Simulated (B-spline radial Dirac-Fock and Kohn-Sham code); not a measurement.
## Ionisation of each subshell: Hs³⁷⁺

System: Hs³⁷⁺ in the configuration [Xe] 4f14 5d3 (predicted ground configuration); nuclear rms radius 5.9666 fm (A = 269).

Input file task.json (cfg lists n, l and occupation; rrms is the nuclear radius in fm):

```json
{"items": [{
  "Z": 108,
  "q": 37,
  "cfg": [[1, 0, 2], [2, 0, 2], [2, 1, 6], [3, 0, 2], [3, 1, 6], [3, 2, 10], [4, 0, 2], [4, 1, 6], [4, 2, 10], [4, 3, 14], [5, 0, 2], [5, 1, 6], [5, 2, 3]],
  "A": 269,
  "rrms": 5.9666,
  "do": ["binding"]
}]}
```

Command: `python xray_run.py task.json out`

The computed values come from a B-spline atomic structure program: Dirac-Fock energy differences between relaxed states, corrected for Breit and QED terms. Correlation and solid-state effects are left out. Energies are counted from the vacuum level.

All terms are in eV, carry their sign (relaxation lowers the binding energy) and add up to the binding energy; ⟨r⟩ is the mean radius of the orbital in the initial state.

```tsv
subshell	−ε (Koopmans)	relaxation	Breit	QED	binding energy	⟨r⟩ (bohr)
K	175713.9	-105.26	-858.87	-460.74	174289.0	0.011
L1	36281.2	-55.11	-117.93	-85.53	36022.6	0.043
L2	35239.3	-62.59	-195.98	-15.23	34965.5	0.034
L3	26400.1	-52.00	-88.44	-12.63	26247.0	0.047
M1	10607.7	-25.60	-25.62	-19.62	?	0.114
M2	10121.2	-27.66	-42.28	-4.05	10047.2	0.106
M3	7980.1	-22.34	-18.13	-3.71	7935.9	0.128
M4	7237.5	-26.42	-17.53	1.14	7194.7	0.109
M5	6856.9	-24.83	-11.86	0.29	6820.5	0.116
N1	3849.6	-7.39	-7.05	-5.58	3829.5	0.243
N2	3616.0	-7.76	-11.46	-1.02	3595.8	0.239
N3	2999.5	-5.59	-4.44	-0.99	2988.5	0.278
N4	2637.3	-6.21	-3.91	0.35	2627.5	0.270
N5	2532.3	-5.65	-2.41	0.13	2524.3	0.281
N6	2061.9	-6.88	-1.14	0.40	2054.3	0.259
N7	2031.4	-6.56	-0.44	0.29	2024.7	0.264
O1	1767.3	-1.10	-2.35	-1.80	1762.0	0.466
O2	1655.3	-1.15	-3.62	-0.31	1650.2	0.471
O3	1455.7	-0.78	-1.41	-0.32	1453.2	0.532
O4,5	1277.0	-0.69	-0.88	0.07	1275.5	0.561
```

**Question.** Which binding energy belongs in the row of M1?

**Answer.** 10536.8 eV, the sum of the terms in that row (to rounding).

For the deepest level, K (1s), the Breit terms make up -0.493 % of the binding energy, QED -0.264 % and orbital relaxation -0.060 %.

Spin-orbit splittings: 2p 8718.5 eV, 3p 2111.3 eV, 3d 374.2 eV, 4p 607.3 eV, 4d 103.2 eV, 4f 29.58 eV, 5p 197.1 eV.

Going to the tabulated ground configuration of the next ion removes an electron from O4,5 (5d), computed at 1275.5 eV. NIST lists 1294 ± 4 eV as the ionisation energy of this species (theoretical), +18.53 eV from the computed value. Where a p, d or f shell is open in either ion the computed value averages over both j values and all terms, while the table refers to the lowest levels; that difference holds spin-orbit splitting (largest in heavy or highly charged ions), term energies where several electrons share open shells, and correlation, and it can reach 10 % or more.
